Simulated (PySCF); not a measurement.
# Property card for GeHMe2(NHMe), `[H][Ge]([CH3])([CH3])[NH]C`

GeHMe2(NHMe), C₃H₁₁GeN.
Structure used (PBE0-D3(BJ)/def2-SVP), in Å, numbered top down from 1:
```
atom  x, y, z in Å
Ge1    0.4297    0.3096    0.3952
H2     0.4453    0.3726    1.9402
C3     2.2300    0.3620   -0.3475
H4     2.7508    1.2826   -0.0461
H5     2.1937    0.3351   -1.4472
H6     2.8114   -0.5023    0.0044
C7    -0.6333    1.8031   -0.2982
H8    -0.2030    2.7646    0.0216
H9    -1.6703    1.7530    0.0656
H10   -0.6504    1.7799   -1.3985
N11   -0.2646   -1.3411   -0.0272
C12   -1.5738   -1.7356    0.4312
H13   -0.0775   -1.6409   -0.9791
H14   -1.7142   -2.8268    0.3404
H15   -1.6815   -1.4973    1.5026
H16   -2.4268   -1.2524   -0.0910
```

**PBE0-D3(BJ)/def2-SVP geometry optimisation, gas phase (PySCF)**

```yaml
Point_group: C1
Rotational_constants_A_B_C: 4.639, 2.386, 1.807 GHz
```

**CAM-B3LYP/def2-SVPD ground state, ΔSCF and vertical TDDFT (core frozen in the response) (PySCF)**

```yaml
Dipole_moment: 1.07 D
HOMO_energy: -7.71 eV
LUMO_energy: 1.16 eV
HOMO–LUMO_gap: 8.87 eV
Lowest_singlet_excitation: 5.81 eV (213 nm, f = 0.010)
Strongest_line_among_the_15_lowest_singlet_transitions: S13 at 8.81 eV (141 nm, f = 0.065)
Lowest_triplet_excitation_Tamm–Dancoff: 5.55 eV
Static_isotropic_polarisability: 77.2 au
Vertical_ionisation_energy: 8.43 eV
Electronic_spatial_extent_⟨r²⟩_about_the_centre_of_nuclear_charge: 774 bohr²
```

**B3LYP/pcSseg-1 (pcSseg-2 on Ge) ground state and GIAO shieldings, non-relativistic (PySCF)**

```yaml
13C_chemical_shifts_computed_TMS_as_zero_by_class: 34.6 (C12), -1.5 (C3/C7) ppm
1H_chemical_shifts_computed_TMS_as_zero_by_class: 4.60 (H2), 2.75 (H14/H15/H16), 0.24 (H4/H5/H6/H8/H9/H10), -0.77 (H13) ppm
Isotropic_shieldings_of_nuclei_other_than_C_and_H_by_class: 237 (N11), 1285 (Ge1) ppm
```

From PBE/pcJ-1 Ge:pcSseg-1 indirect spin-spin coupling, non-relativistic, gas phase; spin–dipole term left out for some pairs (PySCF):

```yaml
Largest_of_the_computed_one-bond_spin–spin_couplings_means_over_like_bonds: 13C–1H +125.3 (C12–H14 and 2 like it), 13C–1H +122.8 (C3–H4 and 5 like it), 15N–1H -69.7 (N11–H13), 15N–13C -4.1 (N11–C12) Hz
```

delta-SCF UKS SCAN, pcX-2 on the ionised atom, pcseg-1 elsewhere, spin-free X2C (PySCF):

```yaml
Core_binding_energies: C1s 290.0 (C3/C7), C1s 291.3 (C12), N1s 403.8 (N11) eV
```

Monoisotopic mass (most abundant isotopes): 135.0103 u.

The vertical singlet–triplet gap S1 − T1 is 0.26 eV (TDDFT singlet less Tamm–Dancoff triplet; S1: HOMO→LUMO, weight 0.63; T1: HOMO→LUMO, weight 0.53). In wavenumbers S1 is 46900 cm⁻¹ (1 eV = 8065.54 cm⁻¹). The largest Löwdin shares of the HOMO are 0.57 on N11, 0.12 on C12, 0.07 on C7 and 0.07 on Ge1. The principal polarisabilities are 68.8, 78.0 and 84.8 au; their mean is the isotropic value. No computed singlet falls in the visible range (750 to 380 nm, 1.65 to 3.26 eV); S1 lies 2.55 eV above its blue end. The ΔSCF ionisation energy exceeds −ε(HOMO) by 0.72 eV with CAM-B3LYP.

One conformer (not necessarily the lowest) at the PBE0-D3(BJ)/def2-SVP geometry, without solvent or vibrations. Relativistic effects, spin–orbit coupling among them, are left out (core-ionisation runs apart) although an element past zinc is present. Atoms bound to Ge lack the heavy atom's spin–orbit term in their shielding, so their NMR values are less reliable. NMR classes are plain means over equivalent atoms (diastereotopic ones count apart unless rotation or inversion swaps them), as if these changed places fast; in this geometry the members of some classes differ.

Timing: 5 timed runs behind this (inputs of 16 atoms) took 58 s to 3.4 min of wall time each (median 1.9 min), on one thread of Intel Xeon at 2.5 GHz. Among them: B3LYP/pcSseg-1 Ge:pcSseg-2 NMR shielding, 58 s; PBE/pcJ-1 Ge:pcSseg-1 indirect spin-spin coupling, 1.9 min; PBE0-D3(BJ)/def2-SVP geometry optimisation, 3 min; TDDFT CAM-B3LYP/def2-SVPD, 3.4 min. This isn't a like-for-like benchmark. The hosts were shared with other jobs, which can slow a run.
